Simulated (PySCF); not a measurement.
**Electric field gradients and quadrupole coupling constants**

Species: SiMe2(NHMe)2, C₄H₁₄N₂Si.
Z-matrix (Å and degrees, PBE0-D3(BJ)/def2-SVP geometry), rows numbered from 1:
```
Si
C   1  1.8800
H   2  1.1014  1  110.53
H   2  1.1024  1  111.52  3  -119.52
H   2  1.1014  1  111.34  3   119.85
C   1  1.8798  2  109.63  3    58.54
H   6  1.1014  1  110.45  2    57.71
H   6  1.1023  1  111.86  2   -62.03
H   6  1.1018  1  111.15  2   177.22
N   1  1.7342  2  115.41  3   -59.79
C  10  1.4402  1  124.75  2   -61.08
H  10  1.0128  1  118.50  2   101.26
H  11  1.1046 10  112.05  1  -142.17
H  11  1.1016 10  109.11  1   -24.26
H  11  1.1085 10  114.13  1    95.64
N   1  1.7342  2  105.11  3  -177.13
C  16  1.4404  1  124.45  2   177.74
H  16  1.0127  1  118.78  2   -19.49
H  17  1.1046 16  112.06  1  -141.34
H  17  1.1016 16  109.03  1   -23.47
H  17  1.1082 16  114.11  1    96.42
```

Field gradients from the PBE0/pcSseg-1 density (PySCF, non-relativistic), principal values in atomic units, ordered |Vxx| ≤ |Vyy| ≤ |Vzz|:

```json
{"atom": "N10", "Vxx": "0.3179", "Vyy": "0.7533", "Vzz": "-1.0712"}
{"atom": "N16", "Vxx": "0.3182", "Vyy": "0.7541", "Vzz": "-1.0723"}
```

Problem. Find the asymmetry η = (Vxx − Vyy)/Vzz and the couplings χ = eQV/h (234.96 MHz × Q in barn × V in au), with Q(14N) = 0.02044 b.

Solution. 
```csv
atom,environment,nucleus,η,χzz (MHz),χxx (MHz),χyy (MHz)
N10,"nitrogen bonded to C, Si and H",14N,0.41,-5.14,1.53,3.62
N16,"nitrogen bonded to C, Si and H",14N,0.41,-5.15,1.53,3.62
```

The tensor is traceless: Vxx + Vyy + Vzz = 0.

Problem. What is Vzz at N16 in SI units (1 au = 9.71736 × 10²¹ V/m²)?

Solution. -1.0723 au = -10.420 × 10²¹ V/m².

Were the hydrogens deuterons (Q(2H) = 0.00286 b), χzz would run from 186 kHz (H15 and H21) to 278 kHz (H18 and H12).

The structure is a single PBE0-D3(BJ)/def2-SVP conformer in the gas phase; no vibrational or solvent corrections. With a basis this small, the couplings can be 20 % off.

These values come from a run that also computed NMR shieldings. Hardware: AMD EPYC 9R45, 2 threads, shared host. Cost: 14 s wall, 39 s CPU (grids of density and orbitals included), 1.5 GiB resident at most.
